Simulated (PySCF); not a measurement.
## Removing the step error of a finite difference

System: C2H10AsGa, singlet, at the geometry of the source list, atoms displaced at random by about 0.03 Å a coordinate. Level: HF/STO-3G, gradient (PySCF). Sums are taken with unrounded values, so a last digit can differ.

Central differences of the energy along x of atom 4 gave a gradient component of 0.001427 Eh/bohr at step 0.05 and 0.001368 Eh/bohr at step 0.2 (atomic units).

Extrapolate to zero step.

The leading error of a symmetric difference goes as h², so A(h) = A0 + c h². Then c = (0.001368 - (0.001427))/(0.2² - 0.05²) = -0.00156 (atomic units) and A0 = 0.001427 - c × 0.05² = 0.001431 Eh/bohr. The analytic value from the same program and level is 0.001431 Eh/bohr: the smaller step missed it by -0.000004, the extrapolation by 0.000000.
